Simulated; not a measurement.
Computed with an electronic-structure code on PBE0-D4/def2-TZVP structures; ΔE is electronic, products minus reactants. CBS: MP2 limit from def2 TZ/QZ plus the TZ coupled-cluster correction, frozen cores. This one scheme is used for every species. For Ge outer-core shells are correlated without core-valence functions, which leaves a few kJ/mol of doubt a bond. Scalar relativity is left out up to krypton. One conformer a species, not always the lowest.

Reaction (ligand exchange at a Ge–O bond): `C[O][GeH]([OH])[F]` + CH₃SH → `C[O][GeH]([F])[S]C` + H₂O

| species | CCSD/def2-TZVPP energy (Eh) |
| --- | --- |
| `C[O][GeH]([OH])[F]` | -2366.69949 |
| CH₃SH | -438.14958 |
| `C[O][GeH]([F])[S]C` | -2728.51953 |
| H₂O | -76.32939 |

Question: Work out ΔE.

Answer: ΔE = (-2728.51953) + (-76.32939) − (-2366.69949) − (-438.14958) = 0.00015 Eh = +0.4 kJ/mol. CCSD(T)/CBS gives -9.8 kJ/mol.

Largest T1 diagnostic among the species: 0.012.

In def2-TZVPP, CCSD(T) changes the Hartree–Fock value by −17.5 kJ/mol (the triples alone add −3.4 kJ/mol) and MP2 changes it by −21.3 kJ/mol. The D4 term adds −9.8 kJ/mol with B3LYP and −5.6 kJ/mol with PBE0; it sums over pairs of atoms, weighted by their polarisabilities, and B3LYP, whose exchange is more repulsive, gets the larger term.

B3LYP here is the variant with VWN-RPA as its local correlation; programs differ in this.

Wall-clock times of runs on species here (3 to 13 atoms): PBE0-D4/def2-TZVPP single point (4 runs), 0.2 to 4 s each on 2 to 4 threads, plus one NVIDIA H100 GPU for one of the runs; PBE0-D4/def2-TZVP relaxation (4 runs), 0.8 to 46 s each on 2 to 4 threads, plus one NVIDIA H100 GPU for 2 of the runs. They ran on AMD EPYC 7R13 or Intel Xeon 6975P-C (where recorded). Some hosts and some GPUs were shared, and the program was a development build.
